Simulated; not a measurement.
Results of a calculation; reference values are marked as such.
Correlation energies from several functionals, in hartree. Species: Li2+ 1s1; Mg [Ne] 3s2; Ag [Kr] 4d10 5s1; Fr4+ [Hg] 6p3. Level of theory: non-relativistic Kohn-Sham, LDA (Slater exchange, Perdew-Wang correlation), spin-polarised, spherical densities, point nucleus (a radial shooting solver on a logarithmic mesh with Libxc functionals). Every spin shell is full or empty, so the densities are truly spherical. Functionals are evaluated on that one density, not self-consistently.

functional        Li2+        Mg       Ag     Fr4+
PW92         -0.034012  -0.88730  -4.4411  -8.8839
VWN5         -0.033947  -0.89142  -4.4608  -8.9199
Chachiyo     -0.033672  -0.87014  -4.3808  -8.7901
PBEsol      -0.0085738  -0.48288  -2.7997  -5.8440
P86          0.0043872  -0.46250  -2.8005  -5.8709
PW91        -0.0076928  -0.44786  -2.6694  -5.6096
AM05         -0.029701  -0.79765  -4.1324  -8.3878
OP (B88)             0  -0.44371  -2.2946  -4.4856
r2SCAN               0  -0.41411  -2.4910  -5.2724
Tao-Mo               0  -0.36802  -2.3852  -5.1114

Cost: 4 timed runs behind this took 0.05 to 0.29 s of wall time each, on one thread (processor not recorded).
